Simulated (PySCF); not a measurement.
# Electron correlation in B(2+) (boron, charge +2)

[He] 2p1, 2P determinant (an excited configuration). Computed with PySCF 2.14 in aug-cc-pCVTZ-DK with one added diffuse shell each of s, p, d, f type (8s7p5d3f, 75 functions), with scalar relativity by spin-free X2C-1e. Frozen: nothing; 3 electrons correlated.

```tsv
level	correlation energy (mhartree)
CCSD	-44.90
(T)	-0.02
CCSD(T)	-44.92
```

Diagnostics: T1 = 0.0012, D1 = 0.0029, largest double amplitude 0.011.

Task: Is a single reference adequate?

Result: Yes: T1 lies below 0.03 and no double amplitude reaches 0.07.
